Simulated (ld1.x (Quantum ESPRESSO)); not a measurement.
**Plane-wave convergence, ultrasoft potential for Pb**

- Element: Pb
- Generator: ld1.x (Quantum ESPRESSO) 7.5
- Type: ultrasoft
- Functional: LDA (PZ)
- Relativity: scalar-relativistic
- Frozen core: [Xe] 4f14 5d10
- Valence charge: 4
- Reference configuration: 6s2 6p1.5 (charge +0.5)
- Partial waves: 6s (bound): rcut 1.75, rcutus 2.35 bohr; 6s channel at 1.2 Ry: rcut 1.75, rcutus 2.35 bohr; 6p (bound): rcut 2.75, rcutus 3.00 bohr; 6p channel at 1 Ry: rcut 2.75, rcutus 3.00 bohr; 6d channel at 0.2 Ry: rcut 2.05, rcutus 2.55 bohr; 6d channel at 1.05 Ry: rcut 2.05, rcutus 2.55 bohr
- Local potential: all-electron potential smoothed inside 2.60 bohr (lloc = -2)
- Core correction: Bessel-smoothed model core inside 2.40 bohr
- Augmentation charge: PSQ, inside the norm-conserving radii

The pseudo-atom Hamiltonian at the reference potential is diagonalised in spherical Bessel functions j_l(qr) that vanish at 20 bohr, with q² up to the cutoff. All-electron valence levels (Ry): 6s -1.1611, 6p -0.4989.

Question: How do the lowest levels (Ry) of each channel move with the cutoff, and are there ghosts?

Answer:

| cutoff (Ry) | s #1 | s #2 | p #1 | p #2 | d #1 | f #1 | Σ f·Δε (mRy) |
| --- | --- | --- | --- | --- | --- | --- | --- |
| 8 | -1.1609 | -0.1731 | -0.4988 | -0.0729 | -0.0674 | 0.0288 | 0.7 |
| 10 | -1.1609 | -0.1732 | -0.4989 | -0.0729 | -0.4001 | 0.0288 | 0.5 |
| 12 | -1.1610 | -0.1732 | -0.4989 | -0.0729 | -0.7472 | 0.0288 | 0.3 |
| 400 | -1.1611 | -0.1732 | -0.4989 | -0.0729 | -0.9540 | 0.0288 | 0.0 |

Result: ghost state, extra bound levels that the all-electron valence spectrum of the same l lacks: d at -13.0 eV (a true bound ghost makes a file unfit for plane-wave use); 10 mRy is reached at 6 Ry and 1 mRy at 8 Ry.

Test run stopped at test 6 of 9 (negative rho).

Time and hardware: the run behind this took 1.3 s (wall time) on one thread (processor not recorded).
